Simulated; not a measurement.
Results of a calculation; reference values are marked as such.
Ts, 117 electrons, occupied as [Rn] 5f14 6d10 7s1 7p6 (a chosen configuration; the ground configuration is not known). Code: a radial shooting solver on a logarithmic mesh with Libxc functionals. Model: scalar-relativistic Kohn-Sham, SCAN, spin-unpolarised, spherical densities, finite nucleus; meta-GGA in the generalised Kohn-Sham scheme; Fermi nuclear charge, rms radius 6.13 fm (estimated from 0.836 A^(1/3) + 0.57 fm).

Local quantities along the radius. ELF = 1/(1 + alpha^2) is the electron localisation function; alpha = (tau - tau_W)/tau_unif compares the Pauli kinetic energy density with that of the uniform gas; -r V(r) is the screened charge that the Kohn-Sham potential presents (atomic units); r v_xc is r times the local exchange-correlation potential (hartree bohr, multiplicative part alone). tau is taken from the large components.

r (bohr)	ELF	alpha	-r V(r)	r v_xc
0.001296	0.999	0.02292	115.8	-0.2962
0.001785	0.999	0.03419	115.3	-0.3478
0.002439	0.997	0.05439	114.7	-0.4045
0.003359	0.991	0.09647	113.8	-0.4684
0.004588	0.966	0.1887	112.7	-0.5416
0.006319	0.851	0.4181	111.3	-0.6706
0.008633	0.551	0.9032	108.6	0.09045
0.01189	0.335	1.409	106.8	-0.6341
0.01624	0.448	1.110	103.6	-0.5238
0.02237	0.705	0.6475	99.96	-0.9733
0.03056	0.742	0.5894	95.26	-1.130
0.04208	0.475	1.052	89.07	-0.8864
0.05749	0.378	1.284	82.31	-1.047
0.07917	0.665	0.7099	74.51	-1.546
0.1082	0.572	0.8653	64.86	-0.7954
0.1489	0.364	1.323	55.71	-1.426
0.2035	0.683	0.6820	46.27	-1.948
0.2802	0.482	1.036	36.24	-1.404
0.3828	0.394	1.240	27.62	-1.378
0.5272	0.645	0.7414	20.00	-1.897
0.7202	0.439	1.130	13.42	-1.536
0.9918	0.545	0.9137	8.642	-1.475
1.355	0.496	1.008	5.256	-1.246
1.866	0.392	1.246	3.158	-1.186
2.549	0.561	0.8843	2.275	-1.494
3.511	0.633	0.7614	1.077	-0.8809
4.796	0.316	1.472	0.3721	-0.3443
6.605	0.027	6.022	0.2022	-0.2006
9.023	0.000	50.15	0.07796	-0.07792

On this mesh the ELF has minima near r = 0.012, 0.049, 0.15, 0.33, 0.72, 1.9 bohr, which separate the shells, and maxima near 0.026 (0.76), 0.092 (0.69), 0.20 (0.68), 0.53 (0.65), 1.2 (0.57), 3.0 (0.66).

The calculation behind this took 0.27 s on one thread of Arm Neoverse N1. The host was shared, so the time is rough.
